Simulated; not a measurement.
Question: Coulomb parameter of the 5f shell of the protactinium ion Pa3+ in the model configuration [Rn] 5f1 6d1, as a second difference U = [E(n + 0.25) + E(n - 0.25) - 2 E(n)] / (0.25)^2 with all orbitals relaxed. "Bare": the charge of the atom changes with n. "Screened": the 6d shell takes up the change at fixed total charge, which measures U(5f,5f) + U(6d,6d) - 2 U(5f,6d). All-electron calculation, scalar-relativistic Kohn-Sham, BLYP, spin-unpolarised, spherical densities, finite nucleus; Fermi nuclear charge, rms radius 5.6995 fm. Program: a radial shooting solver on a logarithmic mesh with Libxc functionals. Estimate both.

Answer: U(bare) = 13.389 eV, U(screened by 6d) = 2.150 eV, against the Slater integral F0(5f,5f) = 17.414 eV with frozen orbitals.

Run times: 5 timed runs behind this needed 0.13 to 0.15 s of wall time each (median 0.14 s), on one thread (processor not recorded).
